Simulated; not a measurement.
Starting geometry of a relaxation: HfO2, start arrangement: linear chain, atoms in the order O-O-Hf.

```xyz
3

O      0.0000     0.0000    -1.9506
O      0.0000     0.0000     0.0000
Hf     0.0000     0.0000     1.9506
```
Charge 0, spin multiplicity 1.

The numbers are results of PBE-D3(BJ)/def2-TZVP with def2 ECPs, restricted, not measurements.

After 8 energy evaluations the energy has fallen by 62.3 kcal/mol and the atoms rearrange to a network that is a linear chain O–O–Hf. Against the start: Newly counted as bonds: O1–O2 (1.95 → 1.31 Å). The end point (C∞v): minimum.

Final geometry:
```xyz
3

O      0.0000     0.0000    -1.4747
O      0.0000     0.0000    -0.1693
Hf     0.0000     0.0000     1.6440
```

Another start of this set ends 114.1 kcal/mol lower at this level (a bent chain O–Hf–O; C2v). Spin–orbit coupling is left out, which matters for heavy atoms. The multiplicity was held at 1; other spin states were not compared, and one may lie lower. Bonds are judged by distance (1.2 times the sum of covalent radii, 1.32 for bridging hydrogen, 1.5 where pieces are held stiffly; atoms across a flat four-ring of two O, N, S or halogen bridges, and doubly bridged s-block atoms, are not joined).
